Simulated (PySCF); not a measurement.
# Spinor energies of Bk⁵⁷⁺ (berkelium, charge +57)

Start: [Kr] 4d4; 4d3/2 filled at m_j = -3/2, -1/2, +1/2, +3/2. Calculated with PySCF 2.14 in an uncontracted even-tempered set (16 s from 9.6 bohr⁻², ratio 2.8; 14 p from 12 bohr⁻², ratio 2.8; 9 d from 12 bohr⁻², ratio 2.8; 3 f from 47 bohr⁻², ratio 3): generalised Hartree-Fock with the X2C-1e Hamiltonian and a Gaussian nucleus; one run each with spin-orbit coupling (SO) switched off, then screened by Boettger's factors.

| spinor shell | electrons | ε, spin-free (eV) | ε, screened SO (eV) | weight of nominal j (screened SO) | rms radius, screened SO (bohr) |
| --- | --- | --- | --- | --- | --- |
| 1s1/2 | 2 | -135618.2 | -135498.8 | 1.000 | 0.0140 |
| 2s1/2 | 2 | -28638.1 | -28595.7 | 1.000 | 0.0570 |
| 2p1/2 | 2 | -23994.6 | -27720.3 | 1.000 | 0.0475 |
| 2p3/2 | 4 | -23994.6 | -22715.0 | 1.000 | 0.0577 |
| 3s1/2 | 2 | -9700.8 | -9683.8 | 1.000 | 0.144 |
| 3p1/2 | 2 | -8398.4 | -9293.6 | 1.000 | 0.137 |
| 3d3/2 | 4 | -7351.4 | -7493.1 | 1.000 | 0.134 |
| 3d5/2 | 6 | -7351.4 | -7241.7 | 1.000 | 0.139 |
| 4s1/2 | 2 | -4456.0 | -4449.1 | 1.000 | 0.302 |
| 4p1/2 | 2 | -3982.6 | -4293.4 | 1.000 | 0.295 |
| 4p3/2 | 4 | -3982.6 | -3866.9 | 1.000 | 0.328 |
| 4d3/2 | 4 | -3594.7 | -3632.5 | 1.000 | 0.308 |

(1) Where does 3p3/2 lie, and what is the 3p spin-orbit splitting (screened SO)?

| quantity | spin-free | screened SO |
| --- | --- | --- |
| E (hartree) | -29500.76118 | -29631.05230 |
| M_J | 0 | 0 |
| ⟨J²⟩ | 4.001 | 0.000 |
| ⟨L²⟩ | 6.000 | 2.688 |
| ⟨S²⟩ | 6.000 | 2.688 |

Breit and QED terms are absent; they matter most for the inner s and p1/2 levels.

Densities and radii are taken from the X2C orbitals without a picture-change correction, which distorts them close to the nucleus.

Without spin-orbit coupling the j labels of p, d and f shells carry no meaning; the spin-free column gives the mean over the occupied spinors of each nl shell, and its ⟨J²⟩ belongs to a mixture of degenerate components.

Results:

(1) At -8074.7 eV, 1218.9 eV above 3p1/2.

Of two timed runs behind this, the shorter took 7.2 s of wall time and the longer 15 s, on one thread of AMD EPYC 7R13. The hosts were shared with other jobs, which can slow a run. Work shared with other runs, such as the integrals, isn't counted.
